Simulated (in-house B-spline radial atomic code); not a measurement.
Ionisation energies with and without relativity, with size and susceptibility from the Dirac run. Dirac energy differences include first-order Breit, QED and recoil terms. NIST's values go from ground level to ground level; the uncertainty of those that are theory runs from under 0.1 % in few-electron ions to several per cent in heavy many-electron ones. Computed with a B-spline radial code for spherical atoms: non-relativistic Hartree-Fock and Dirac-Hartree-Fock, averages of the configuration (point nuclei without relativity, finite nuclei with it).

For ions that NIST doesn't list, the configuration is carried over from the isoelectronic series.

```json
{"ion": "O6+", "configuration": "1s2", "configuration after": "1s1", "ionisation non-relativistic (eV)": "737.7", "ionisation Dirac Breit and QED (eV)": "738.1", "tabulated value (eV)": "739.327", "tabulated kind": "tabulated theory", "radius at density 0.001 (bohr)": "0.8322", "diamagnetic susceptibility (10⁻⁶ cm³/mol)": "-0.082127"}
{"ion": "Sc6+", "configuration": "[Ne] 3s2 3p3", "configuration after": "[Ne] 3s2 3p2", "ionisation non-relativistic (eV)": "?", "ionisation Dirac Breit and QED (eV)": "?", "tabulated value (eV)": "?", "tabulated kind": "semi-empirical", "radius at density 0.001 (bohr)": "?", "diamagnetic susceptibility (10⁻⁶ cm³/mol)": "?"}
{"ion": "Nb6+", "configuration": "[Ar] 3d10 4s2 4p5", "configuration after": "[Ar] 3d10 4s2 4p4", "ionisation non-relativistic (eV)": "119.1", "ionisation Dirac Breit and QED (eV)": "119.6", "tabulated value (eV)": "119.1", "tabulated kind": "measured", "radius at density 0.001 (bohr)": "2.62", "diamagnetic susceptibility (10⁻⁶ cm³/mol)": "-12.055"}
{"ion": "Ag6+", "configuration": "[Kr] 4d5", "configuration after": "[Kr] 4d4", "ionisation non-relativistic (eV)": "104.6", "ionisation Dirac Breit and QED (eV)": "103.6", "tabulated value (eV)": "106", "tabulated kind": "tabulated theory", "radius at density 0.001 (bohr)": "2.599", "diamagnetic susceptibility (10⁻⁶ cm³/mol)": "-14.299"}
{"ion": "Os6+", "configuration": "[Xe] 4f14 5d2", "configuration after": "[Xe] 4f14 5d1", "ionisation non-relativistic (eV)": "?", "ionisation Dirac Breit and QED (eV)": "?", "tabulated value (eV)": "?", "tabulated kind": "tabulated theory", "radius at density 0.001 (bohr)": "?", "diamagnetic susceptibility (10⁻⁶ cm³/mol)": "?"}
{"ion": "Hg6+", "configuration": "[Xe] 4f14 5d6", "configuration after": "[Xe] 4f14 5d5", "ionisation non-relativistic (eV)": "98.4", "ionisation Dirac Breit and QED (eV)": "96.5", "tabulated value (eV)": "93", "tabulated kind": "measured", "radius at density 0.001 (bohr)": "2.788", "diamagnetic susceptibility (10⁻⁶ cm³/mol)": "-22.121"}
{"ion": "Bi6+", "configuration": "[Xe] 4f14 5d9", "configuration after": "[Xe] 4f14 5d8", "ionisation non-relativistic (eV)": "108.2", "ionisation Dirac Breit and QED (eV)": "106.0", "tabulated value (eV)": "103", "tabulated kind": "tabulated theory", "radius at density 0.001 (bohr)": "2.711", "diamagnetic susceptibility (10⁻⁶ cm³/mol)": "-22.611"}
{"ion": "U6+", "configuration": "[Xe] 4f14 5d10 6s2 6p6", "configuration after": "[Xe] 4f14 5d10 6s2 6p5", "ionisation non-relativistic (eV)": "89.4", "ionisation Dirac Breit and QED (eV)": "92.4", "tabulated value (eV)": "89", "tabulated kind": "tabulated theory", "radius at density 0.001 (bohr)": "3.2", "diamagnetic susceptibility (10⁻⁶ cm³/mol)": "-32.087"}
{"ion": "Fl6+", "configuration": "[Rn] 5f14 6d6 7s2", "configuration after": "[Rn] 5f14 6d5 7s2", "ionisation non-relativistic (eV)": "-", "ionisation Dirac Breit and QED (eV)": "95.3", "tabulated value (eV)": "-", "tabulated kind": "-", "radius at density 0.001 (bohr)": "3.226", "diamagnetic susceptibility (10⁻⁶ cm³/mol)": "-36.166"}
```

**Question.** Fill in the row of Sc6+.

**Answer.** ionisation non-relativistic (eV): 133.3; ionisation Dirac Breit and QED (eV): 133.4; tabulated value (eV): 137.99; radius at density 0.001 (bohr): 2.34; diamagnetic susceptibility (10⁻⁶ cm³/mol): -5.4267.

**Question.** Fill in the row of Os6+.

**Answer.** ionisation non-relativistic (eV): 85.6; ionisation Dirac Breit and QED (eV): 83.9; tabulated value (eV): 85.1; radius at density 0.001 (bohr): 2.8; diamagnetic susceptibility (10⁻⁶ cm³/mol): -20.51.

Time and hardware: 35 timed runs behind this took 0.02 to 2.3 s of wall time each (median 0.16 s), on one thread (processor not recorded).
